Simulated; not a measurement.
Reaction (formal exchange of groups at the Si–C bond): `N#C[Si](Cl)(Cl)C#N` + `CC(O)F` → `N#C[Si](F)(Cl)Cl` + `CC(O)C#N`

Isolated molecules relaxed with PBE0-D4/def2-TZVP; ΔE leaves out vibrations. CCSD(T)/CBS adds triple-zeta CCSD(T) − MP2 to the extrapolated MP2 energy (def2 sets, frozen cores). Functionals use def2-TZVPP. Each species was taken in one conformer, which may not be the lowest.

```csv
level,ΔE (kJ/mol)
LDA (SPW92),-134.2
PBE-QIDH,-139.3
```

Question: What does CCSD(T)/CBS give? (Best estimate.)

Answer: the program gave: -139.3 kJ/mol. The listed levels differ from it by 5.1, 0.0 kJ/mol.

Largest T1 diagnostic among the species: 0.012.

At CCSD(T), def2-SVP lies +23.8 kJ/mol from the extrapolated value and def2-TZVPP +3.2 kJ/mol. Leaving LDA and LC-ωPBE aside and taking each functional with its dispersion term where it has one, the values, not all of them listed here, spread over 12.0 kJ/mol, from r2SCAN0-D4 to revPBE-D4. LDA lies −5.6 kJ/mol from PBE without D4. From PBE to PBE0 (25 % exact exchange), in def2-TZVPP and without D4, ΔE moves by −5.9 kJ/mol.

CCSD(T)/CBS has its own doubt, a few kJ/mol and more with outer-core shells, so smaller differences from it don't rank the levels.

Wall times of runs on species here (6 to 10 atoms): revPBE-D4/def2-TZVPP single point (4 runs), 1.4 to 7.5 s each; PBE0-D4/def2-TZVP vibrational analysis (4 runs), 75 s to 3.9 min each. They ran on 2 to 4 threads of various Arm Neoverse and Intel Xeon processors (where recorded). Some hosts were shared, so the times are rough. The program was a development build.
